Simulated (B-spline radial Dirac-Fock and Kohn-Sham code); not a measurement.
Internal conversion coefficients of Mc at 132 keV

Z = 115 (moscovium), transition energy 132 keV. The computed values come from a B-spline atomic structure program: a Dirac-Hartree-Slater potential of the neutral atom with a Latter tail (no hole, which puts coefficients of high multipoles low close above an edge), finite nucleus with surface currents. The K shell is not open to conversion at this energy. Subshells that would emit electrons below 1 keV are left out.

| subshell | electron energy (keV) | E3 | E5 | M1 | M3 | M4 |
| --- | --- | --- | --- | --- | --- | --- |
| L1 | 89.33 | 15.4 | 617 | 15.7 | 537 | 2500 |
| L2 | 90.22 | 230 | 13200 | 3.45 | 77.6 | 414 |
| L3 | 102.98 | 61.3 | 3500 | 0.0244 | 921 | 12500 |
| M1 | 120.45 | 7.03 | 492 | 3.92 | 212 | 1370 |
| M2 | 120.93 | 83.0 | 7850 | 0.977 | 34.6 | 240 |
| M3 | 124.03 | 21.1 | 1460 | 0.00723 | 339 | 5520 |
| M4 | 124.83 | 1.31 | 3770 | 0.000638 | 6.40 | 128 |
| M5 | 125.34 | 2.29 | 2060 | 0.000281 | 4.65 | 466 |
| total |  | 473 | 40900 | 26.1 | 2400 | 26800 |

Q: For a pure E3 transition, what fraction of decays emits a photon?

A: 1/(1 + α) = 0.00211 with the total α = 473; the total includes the outer subshells that are not listed.
